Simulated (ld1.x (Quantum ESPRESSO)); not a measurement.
# Configuration tests for Po (TM semilocal)

ld1.x (Quantum ESPRESSO) 7.5 input, shortened:

```
&input
   title='Po', zed=84., rel=1, dft='PW91', iswitch=3,
   config='[Xe] 4f14 5d10 6s1.75 6p4.25'
 /
 &inputp
   pseudotype=1, tm=.true., lloc=0,
   nlcc=.false.
 /
3
5P  2  1   6.00   0.00  1.45  1.45  0.0
5D  3  2  10.00   0.00  1.05  1.05  0.0
6S  1  0   1.75   0.00  1.50  1.50  0.0
 &test
   configts(1)='5p6 5d10 6s1.75 6p4.25'
 /
```

Occupied shells without a wave of their own: 6p. They enter only through the test configuration that unscreens the potential.

Energies are relative to the spin-unpolarised reference configuration 5p6 5d10 6s1.75 6p4.25; without spin polarisation the order of configurations can differ from experiment. The frozen-core shift is the all-electron ΔE with the core orbitals held at their reference shape minus the fully relaxed ΔE.

```
valence configuration  charge  ΔE all-electron (eV)  error AE − PS (meV)  frozen-core shift (meV)
     5p6 5d10 6s2 6p4       0                -2.839                 -229                     -0.2
     5p6 5d10 6s2 6p3      +1                 6.431                -1443                     +3.2
     5p6 5d10 6s2 6p0      +4                83.801                -8393                      +37
     5p5 5d10 6s2 6p4      +1               110.997                 -412                     +154
      5p6 5d9 6s2 6p4      +1                36.927                 -328                      +13
     5p6 5d10 6s1 6p4      +1                18.609                 -395                     +4.3
```

(1) What are ΔE and the potential's error for 5p6 5d10 6s2 6p2?

The potential misses its own reference levels by up to 0.9 eV.

## Answers

(1) ΔE = 23.502 eV all-electron; the error (AE − PS) is -3188 meV.

These tests converged, but a pseudo level misses the all-electron one widely, so the file describes the atom poorly there or has found another state: 5p6 5d10 6s2 6p2: 6p by 2.0 eV. ld1.x printed “convergence not achieved” for 7 of the counted tests; their residual had stalled under 1e-8, short of the target of 1e-14. The 6p level has no wave, so the channel is fitted at the deeper level alone: the likely source of the large errors. A variational frozen-core shift is positive and of second order in the change. This column holds negative values, so the frozen-core run of ld1.x carries numerical noise or an error of first order here, and the column gives no more than the rough size of the effect.

Run time: the run behind this took 8.3 s of wall time on one thread (processor not recorded).
